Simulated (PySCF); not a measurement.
Species: `C=CCN(C)[SiH2]S`. The columns A, B, C and D hold Mulliken, IAO, Hirshfeld and ESP-fitted charges (e) of one PBE0/pcSseg-1 density (PySCF), in a shuffled order. Coordinates in Å (GFN2-xTB); the density's dipole moment is (1.00, -1.93, 1.10) D.

```tsv
atom	x	y	z	A	B	C	D
C1	2.309	1.285	-0.168	-0.323	-0.467	-0.163	-0.104
C2	1.711	0.131	0.060	-0.135	-0.131	-0.216	-0.043
C3	0.564	-0.390	-0.757	-0.151	+0.013	+0.018	-0.027
N4	-0.625	-0.575	0.061	-0.522	-0.191	-0.787	-0.175
C5	-0.662	-1.829	0.771	-0.296	-0.428	-0.055	-0.067
Si6	-2.028	0.400	-0.023	+0.826	+0.407	+0.715	+0.343
S7	-1.473	2.304	-0.845	-0.329	-0.394	-0.419	-0.138
H8	2.016	1.922	-0.988	+0.145	+0.200	+0.115	+0.042
H9	3.121	1.639	0.444	+0.151	+0.185	+0.116	+0.046
H10	2.018	-0.490	0.891	+0.139	+0.149	+0.109	+0.042
H11	0.838	-1.351	-1.212	+0.132	+0.080	+0.121	+0.039
H12	0.344	0.316	-1.559	+0.146	+0.061	+0.132	+0.031
H13	-0.757	-2.673	0.079	+0.126	+0.132	+0.107	+0.036
H14	-1.515	-1.842	1.445	+0.144	+0.174	+0.115	+0.048
H15	0.246	-1.968	1.360	+0.134	+0.143	+0.113	+0.041
H16	-3.084	-0.047	-0.931	-0.151	-0.049	-0.091	-0.085
H17	-2.523	0.606	1.336	-0.142	-0.105	-0.090	-0.083
H18	-0.509	2.566	0.024	+0.106	+0.219	+0.162	+0.054
```

Question: Which column most likely holds the ESP-fitted charges?

Answer: B. Σ q r misses the density's dipole by 0.04 D (B), 0.61 D (C), 1.27 D (A), 1.53 D (D). Charges fitted to the outside potential are the only set here that is tied to the molecule's multipoles.

Question: And the Hirshfeld charges?

Answer: D. The mean sizes are 0.080 e (D), 0.196 e (B), 0.202 e (C), 0.228 e (A), and Hirshfeld charges are commonly the smallest of these schemes.

As computed, A = IAO, B = ESP-fitted, C = Mulliken, D = Hirshfeld. Hydrogens on carbon: IAO +0.13 to +0.15, ESP-fitted +0.06 to +0.20, Mulliken +0.11 to +0.13, Hirshfeld +0.03 to +0.05 e.

The Mulliken scheme counts on each atom the diagonal of the density matrix times the overlap matrix over that atom's basis functions. The Hirshfeld scheme weights the molecular density at each point by an atom's share of the summed free-atom densities.

One conformer (not necessarily the lowest) at the GFN2-xTB geometry, without solvent, vibrations or thermal averaging.

Shape of the structure used: `[CH2:1]=[CH:2][CH2:3][N:4]([CH3:5])[SiH2:6][SH:7]`: C1–C2–C3–N4 -119°, C2–C3–N4–C5 -84°, C3–N4–Si6–S7 -23°, H–S7–Si6–N4 -54°.

Run time: the PBE0/pcSseg-1 NMR shielding run behind this (18 atoms in its input) took 75 s of wall time on one thread of Intel Xeon at 2.5 GHz, with a peak memory of 0.85 GiB. The host was shared, so the time is rough.
